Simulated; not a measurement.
A set of 12 reactions (hydrogenolysis), with CCSD(T)/CBS values in kJ/mol:

```tsv
reaction	ΔE
`N=CNCS` + H₂ → `CNC=N` + H₂S	-48.2
`CB(N)[SiH2]C#N` + H₂ → `N#C[SiH3]` + `CBN`	-26.0
`F[SiH]1CC1` + H₂ → `C1C[SiH2]1` + H–F	101.0
`[OH][Al]([F])[SiH3]` + H₂ → `[OH][AlH][SiH3]` + H–F	175.9
`[SiH3]C[SiH2]C=S` + H₂ → `[SiH3]C=S` + `C[SiH3]`	-8.1
`F[SiH2]OBS` + H₂ → `[SiH3]OBS` + H–F	132.7
`O[Si]([SiH3])(Cl)Br` + H₂ → `O[SiH](Cl)Br` + SiH₄	-19.1
`CO[Si](N)(F)[SiH3]` + H₂ → `CO[SiH](N)F` + SiH₄	-29.5
`[SiH3][CH2][AlH][SiH3]` + H₂ → `[CH3][AlH][SiH3]` + SiH₄	-11.7
`F[B]([AlH2])[O][AlH2]` + H₂ → `F[BH][AlH2]` + `[OH][AlH2]`	146.7
`[SiH3][NH][AlH][SiH2]Cl` + H₂ → `[AlH2][NH][SiH3]` + `[SiH3]Cl`	-14.4
`CC[S][SnH3]` + H₂ → `C[S][SnH3]` + CH₄	-61.6
```

Isolated molecules relaxed with PBE0-D4/def2-TZVP; ΔE leaves out vibrations. CCSD(T)/CBS adds triple-zeta CCSD(T) − MP2 to the extrapolated MP2 energy (def2 sets, frozen cores). This one scheme is used for every species. Functionals use def2-TZVPP. def2 core potentials past Kr. For Br, Sn outer-core shells are correlated without core-valence functions, which leaves a few kJ/mol of doubt a bond. Scalar relativity is left out up to krypton. One conformer a species, not always the lowest.

Problem. Give the mean, mean absolute and largest difference (level minus CCSD(T)/CBS, kJ/mol) for: PBE-D4, PBE0-D4, ωB97M-V, r2SCAN, PBE0, HF/def2-TZVPP, MP2/def2-TZVPP, SCS-MP2/def2-TZVPP, CCSD/def2-TZVPP, CCSD(T)/def2-TZVPP, MP2/def2-QZVPP, HF/CBS(def2), MP2/CBS(def2), CCSD/CBS(def2). (Best estimate.)

Solution. The program gave:
| level | mean | mean absolute | largest |
| --- | --- | --- | --- |
| PBE-D4 | 4.6 | 7.3 | 17.7 |
| PBE0-D4 | 0.6 | 4.9 | 9.2 |
| ωB97M-V | -1.2 | 3.2 | -6.6 |
| r2SCAN | 2.5 | 4.2 | 8.0 |
| PBE0 | -5.1 | 5.6 | -11.2 |
| HF/def2-TZVPP | -21.7 | 22.9 | -35.8 |
| MP2/def2-TZVPP | 1.5 | 3.5 | 5.0 |
| SCS-MP2/def2-TZVPP | -3.7 | 5.2 | -11.3 |
| CCSD/def2-TZVPP | -6.8 | 6.8 | -10.5 |
| CCSD(T)/def2-TZVPP | -2.5 | 2.5 | -4.7 |
| MP2/def2-QZVPP | 3.0 | 3.9 | 6.7 |
| HF/CBS(def2) | -21.4 | 23.3 | -36.9 |
| MP2/CBS(def2) | 4.0 | 4.3 | 7.9 |
| CCSD/CBS(def2) | -4.3 | 4.3 | -6.7 |

The largest T1 diagnostic in the set is 0.015, for `[SiH3]C=S` (customary mark 0.02).

CCSD(T)/CBS is a level of theory with its own doubt, and the functionals carry their triple-zeta basis error, so these figures describe this set and don't rank the functionals.

Wall-clock times of runs on species here (2 to 14 atoms): PBE-D4/def2-TZVPP single point (33 runs), 0.1 to 11 s each on 2 to 4 threads, plus one NVIDIA H100 GPU for one of the runs; CCSD(T)/def2-QZVPP single point (8 runs), 0.15 to 58 s each on 2 to 4 threads; MP2/def2-QZVPP single point (24 runs), 5.5 to 58 s each on 2 to 4 threads, plus one NVIDIA H100 GPU for one of the runs; PBE0-D4/def2-TZVP vibrational analysis (27 runs), 0.15 s to 4.7 min each on 2 to 4 threads. They ran on various AMD EPYC, Arm Neoverse and Intel Xeon processors (where recorded). Some hosts and some GPUs were shared with other jobs. The program was a development build.
